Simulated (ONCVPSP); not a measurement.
## What one change does to a pseudopotential (polonium (Po), ONCV)

polonium (Po), optimised norm-conserving Vanderbilt (ONCV), made with ONCVPSP 4.0.1 (PW91, scalar-relativistic). Core [Kr] 4d10 4f14, reference 5s2 5p6 5d10 6s1.5 6p4.5. Waves: 5s+6s: rc 1.55 bohr, ncon 4, nbas 8, qcut 7.5 1/bohr, 2 projectors; 5p+6p: rc 1.35 bohr, ncon 5, nbas 8, qcut 9.9 1/bohr, 2 projectors; 5d: rc 1.90 bohr, ncon 3, nbas 8, qcut 9.6 1/bohr, 2 projectors, debl 1 Ha. Local part: polynomial inside 0.85 bohr (lpopt 5, dvloc0 0 Ha). Core correction: polynomial model core, fcfact 0.6.

In the d channel the program set the typed energies aside and used -1.252, 0.250 Ha.

All-electron outer shells of the reference configuration (PW91, scalar-relativistic, ld1.x):

```csv
shell,level (eV),outermost node (bohr),outermost maximum (bohr)
4d,-459.89,0.18,0.38
4f,-174.10,–,0.34
5s,-172.86,0.43,0.76
5p,-107.09,0.47,0.83
5d,-34.06,0.50,0.99
6s,-17.48,0.96,1.79
6p,-6.00,1.11,2.30
```

Change: all radii but the core radius scaled by about 1.06 (s 1.64, p 1.44, d 2.02 bohr); local potential polynomial inside 0.90 bohr (lpopt 5, dvloc0 0 Ha).

Cutoffs: the cutoffs (Ha) at which the residual kinetic energy of the hardest occupied pseudo-wave falls to 1 and 0.1 mHa per electron; they do not see the model core or the augmentation charge, which bear on the density cutoff. Errors are all-electron minus pseudo energies relative to the spin-unpolarised reference configuration.

Q: Predict the effect on cutoff, ghosts and configuration errors.

A: The potential gets softer (43 Ha and 63 Ha → 39 Ha and 46 Ha); the bound ghosts move from s to d, s; the errors of the 4 common tests hardly move. A larger radius leaves more room for a smooth pseudo-wave, so fewer plane waves are needed.

| quantity | base | changed |
| --- | --- | --- |
| cutoff, loose | 43 Ha | 39 Ha |
| cutoff, tight | 63 Ha | 46 Ha |
| loose cutoff by channel | s 23 Ha, p 43 Ha, d 28 Ha | s 21 Ha, p 39 Ha, d 27 Ha |
| bound ghosts | s | d, s |
| GHOST(+) flags under 300 eV | none | none |
| error for 5s2 5p6 5d10 6s2 6p4, meV [ΔE -5.70 eV] | -0.3 | +0.1 |
| error for 5s2 5p6 5d10 6s2 6p3, meV [ΔE 3.57 eV] | -4.2 | -4.2 |
| error for 5s2 5p6 5d10 6s2 6p2, meV [ΔE 20.64 eV] | -12 | -12 |
| error for 5s2 5p6 5d10 6s2 6p0, meV [ΔE 80.94 eV] | -42 | -37 |
| rms error of d²Exc/dni dnj with the model core, mHa | 2.19 | 2.28 |

 A true bound ghost makes a file unfit for plane-wave use even where its test errors are small: the radial tests pick states by their node count and pass the ghost by.

Run times: of two timed runs behind this, the shorter took 4.4 s of wall time and the longer 4.7 s, on one thread (processor not recorded).
